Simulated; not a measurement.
Kinetic energies: the exact non-interacting value of the Kohn-Sham orbitals and orbital-free approximations, in hartree. Species: Rh15+ [Ar] 3d10 4s2; Si3+ [Ne] 3s1; O+ [He] 2s2 2p3; Mt4+ [Rn] 5f14 6d5. Method: non-relativistic Kohn-Sham, LDA (Slater exchange, Perdew-Wang correlation), spin-polarised, spherical densities, point nucleus; computed with a radial shooting solver on a logarithmic mesh with Libxc functionals. Every spin shell is full or empty, so the densities are truly spherical. Functionals are evaluated on that one density, not self-consistently.

| functional | Rh15+ | Si3+ | O+ | Mt4+ |
|---|---|---|---|---|
| exact | 4599.98 | 285.451 | 73.7123 | 38365.2 |
| Thomas-Fermi | 4346.2 | 263.88 | 67.121 | 36767 |
| von Weizsacker | 2023.9 | 181.87 | 57.813 | 12229 |
| TF + vW | 6370.0 | 445.75 | 124.93 | 48996 |
| TF + vW/9 | 4571.0 | 284.09 | 73.545 | 38126 |
| TF + vW/5 | 4750.9 | 300.26 | 78.684 | 39213 |
| LC94 | 4605.3 | 285.95 | 73.786 | 38381 |
| APBEK | 4608.2 | 286.31 | 73.846 | 38386 |
| revAPBEK | 4617.3 | 287.43 | 74.291 | 38430 |
| Perdew 92 | 4571.5 | 284.13 | 73.558 | 38128 |
| Pearson | 4556.1 | 280.55 | 71.510 | 38079 |
| LKT | 5548.8 | 378.53 | 105.53 | 43801 |
| PG1 | 5349.4 | 361.32 | 100.54 | 42590 |
| DePristo-Kress | 4598.5 | 285.72 | 73.249 | 38289 |
| Ernzerhof | 4585.9 | 286.24 | 74.563 | 38194 |

Time and hardware: 4 timed runs behind this needed 0.09 to 0.3 s of wall time each, on one thread (processor not recorded).
